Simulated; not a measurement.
`NC[SiH](O)Br` and `NC[SiH](O)O` differ in one atom or group.

PBE0-D4/def2-TZVP geometries, multiplicity 1. Each molecule was computed in one conformer, which needn't be the lowest.

Scalar relativity is left out up to krypton.

```csv
property,`NC[SiH](O)Br`
LUMO energy (PBE0/def2-TZVPP) / eV,0.23
HOMO–LUMO gap (B3LYP/def2-TZVPP) / eV,6.47
size of the dipole moment (PBE/def2-TZVPP) / D,1.43
LUMO energy (B3LYP/def2-TZVPP) / eV,-0.07
HOMO–LUMO gap (PBE/def2-TZVPP) / eV,4.74
LUMO energy (ωB97M-V/def2-TZVPP) / eV,1.78
```

(1) What does the change do to each property? (Best estimate.)

## Answers

(1) The program gave:
```tsv
property	`NC[SiH](O)O`	shift
LUMO energy (PBE0/def2-TZVPP) / eV	0.53	0.30
HOMO–LUMO gap (B3LYP/def2-TZVPP) / eV	7.26	0.79
size of the dipole moment (PBE/def2-TZVPP) / D	3.04	1.61
LUMO energy (B3LYP/def2-TZVPP) / eV	0.20	0.27
HOMO–LUMO gap (PBE/def2-TZVPP) / eV	5.49	0.75
LUMO energy (ωB97M-V/def2-TZVPP) / eV	2.02	0.24
```

With PBE0 the HOMO falls by 0.50 eV and the LUMO rises by 0.30 eV, so the gap widens by about 0.80 eV. PBE moves the HOMO by -0.43 eV and ωB97M-V by -0.54 eV. Dipoles are sizes alone; their direction can turn.

B3LYP here is the variant with VWN-RPA as its local correlation; programs differ in this.

Spin–orbit coupling is left out; it splits and shifts lone-pair levels of the heavy atoms by tenths of an eV.

Positive LUMOs are unbound, so they and the gaps depend on the basis.

Wall times of runs on species here (11 to 12 atoms): PBE0-D4/def2-TZVPP single point (2 runs), 3 to 6.5 s each on 2 to 4 threads; wB97M-V/def2-TZVPP single point (2 runs), 12 to 20 s each on 2 to 4 threads; PBE0-D4/def2-TZVP relaxation (2 runs), 15 to 51 s each on 2 to 4 threads, plus one NVIDIA H100 GPU for one of the runs. They ran on AMD EPYC 7R13 or Arm Neoverse V1. The hosts and some GPUs were shared, so the times are rough. The program was a development build.
